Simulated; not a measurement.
No I, configuration [Rn] 5f14 6d0.5 7s1.5 (fractional occupations, a model configuration). All-electron calculation, non-relativistic Kohn-Sham, PBEsol, spin-unpolarised, spherical densities, point nucleus; relativity is left out, which matters for an element this heavy. Program: a radial shooting solver on a logarithmic mesh with Libxc functionals.

Normalised radial functions P(r) = r R(r), r in bohr:

```
   r/bohr * 6p (the largest magnitude, 0.897, reaches the edge; | marks zero)
0.0004924                             *
0.0005825                             *
0.0006835                             *
0.0008086                             *
0.0009489                             *
 0.001122                             *
 0.001317                             *
 0.001558                             *
 0.001829                             *
 0.002163                             *
 0.002538                             *
 0.003003                             *
 0.003524                             *
 0.004168                             *
 0.004892                             |*
 0.005787                             |*
 0.006791                             |*
 0.008033                             |*
 0.009427                             | *
  0.01115                             | *
  0.01309                             |  *
  0.01548                             |  *
  0.01817                             |   *
  0.02149                             |   *
  0.02522                             |    *
  0.02983                             |    *
  0.03501                             |    *
  0.04141                             |   *
   0.0486                             | *
  0.05749                             *
  0.06746                           * |
   0.0798                        *    |
  0.09365                       *     |
   0.1108                      *      |
     0.13                        *    |
   0.1538                            *|
   0.1805                             |   *
   0.2135                             |       *
   0.2505                             |        *
   0.2963                             |      *
   0.3478                             |*
   0.4114                      *      |
   0.4828                 *           |
   0.5711               *             |
   0.6702                    *        |
   0.7928                             *
   0.9303                             |          *
    1.101                             |                    *
    1.291                             |                         *
    1.528                             |                          *
    1.793                             |                       *
    2.121                             |                  *
    2.489                             |             *
    2.944                             |        *
    3.455                             |    *
    4.087                             | *
    4.796                             |*
    5.673                             *
    6.658                             *
    7.876                             *
    9.242                             *
    10.93                             *
    12.83                             *
    15.18                             *
```

6p: eigenvalue -22.807 eV, 4 radial nodes at r = 0.0587, 0.160, 0.357, 0.787 bohr, <r> = 1.70 bohr, 90 % of the charge inside 2.47 bohr.

Cost: the run behind this took 0.16 s on one thread (processor not recorded).
